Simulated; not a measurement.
All-electron atom: Po III in [Hg] 6p1 5f1 (not the ground configuration).

Calculated with a radial shooting solver on a logarithmic mesh with Libxc functionals: scalar-relativistic Kohn-Sham, XLYP, spin-polarised, spherical densities, point nucleus; open shells are filled with parallel spins first (spin-orbit coupling, left out, can overturn this in heavy ions).

Energy parts (eV):
total: -603913.83
kinetic: 687868.07
electron-nucleus: -1509967.92
Hartree: 229188.75
exchange-correlation: -11002.72

Orbitals (lengths in bohr, moments of r in powers of bohr):
| orbital | occ. | eigenvalue (eV) | <1/r> |
|---|---|---|---|
| 1s up | 1 | -93326.63 | 105.4 |
| 1s down | 1 | -93326.61 | 105.4 |
| 2s up | 1 | -16861.45 | 24.76 |
| 2s down | 1 | -16861.44 | 24.76 |
| 2p up | 3 | -14381.49 | 21.54 |
| 2p down | 3 | -14381.48 | 21.54 |
| 3s up | 1 | -4108.479 | 9.170 |
| 3s down | 1 | -4108.462 | 9.170 |
| 3p up | 3 | -3402.764 | 8.241 |
| 3p down | 3 | -3402.746 | 8.241 |
| 3d up | 5 | -2706.189 | 7.719 |
| 3d down | 5 | -2706.174 | 7.719 |
| 4s up | 1 | -971.8678 | 3.961 |
| 4s down | 1 | -971.8438 | 3.961 |
| 4p up | 3 | -740.7819 | 3.546 |
| 4p down | 3 | -740.7573 | 3.546 |
| 4d up | 5 | -480.4525 | 3.193 |
| 4d down | 5 | -480.4255 | 3.193 |
| 4f up | 7 | -194.6699 | 2.814 |
| 4f down | 7 | -194.6382 | 2.814 |
| 5s up | 1 | -193.3910 | 1.695 |
| 5s down | 1 | -193.3164 | 1.695 |
| 5p up | 3 | -127.5576 | 1.455 |
| 5p down | 3 | -127.4674 | 1.456 |
| 5d up | 5 | -54.4449 | 1.123 |
| 5d down | 5 | -54.2270 | 1.126 |
| 5f up | 1 | -6.8258 | 0.3101 |
| 6s up | 1 | -36.8473 | 0.6580 |
| 6s down | 1 | -36.0281 | 0.6614 |
| 6p up | 1 | -23.7114 | 0.5205 |
| 6p down | 0 | -22.8325 | 0.5183 |

The highest occupied level is 5f up at -6.826 eV. The configuration is held as typed, so some empty levels lie below it. Spin moment in Bohr magnetons: 2. Summed over all electrons, <r^2> = 65.57 bohr^2, which gives a Langevin (diamagnetic) susceptibility term of -51.9 x 10^-6 cm^3/mol. The density falls to 0.001 e/bohr^3 at r = 4.42 bohr.

Run time: the calculation behind this took 0.26 s on one thread (processor not recorded).
